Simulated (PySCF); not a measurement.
Species: (MeMg-mu-H)2, C2H8Mg2.
Bonds: Mg1–C2, Mg4–C5. Hydrogens: H3, H6 on Mg1; H7, H8, H9 on C2; H3, H6 on Mg4; H10, H11, H12 on C5.

Computed with PBE0-D3(BJ)/def2-SVP geometry optimisation, gas phase in PySCF 2.14.0.

(1) List the bond lengths and angles at this level.

Results:

(1) 
```csv
bond,length (Å)
"Mg1–C2, Mg4–C5",2.089
Mg1–H3 and 3 like bonds,1.890
C2–H7 and 5 like bonds,1.104
```

Bonds in one row agree within 0.01 Å and their mean is given. A selection of angles:
```csv
angle,degrees
C2–Mg1–H3,138.0
H3–Mg1–H6,84.4
Mg1–C2–H7,112.2
H7–C2–H8,107.2
Mg1–H3–Mg4,95.6
Mg4–C5–H10,112.5
H11–C5–H12,106.4
```

Mg1 (magnesium bonded to C and 2 H) is planar (angles 138.0°, 137.6° and 84.4°, sum 360.0°, 0.00 Å off the plane of its three neighbours). The 4 heavy atoms lie on one line within 0.05 Å.

Point group: near Cs, missed by 0.09 Å at most; the miss may be what the optimiser left on a soft mode. No PBE0-D3(BJ)/def2-SVP frequencies stand behind this structure, so it isn't proved a minimum.

Hardware: an x86-64 server with one thread, no GPU, on a shared host. Cost: 61 s of wall time. That covers the optimisation of the geometry.
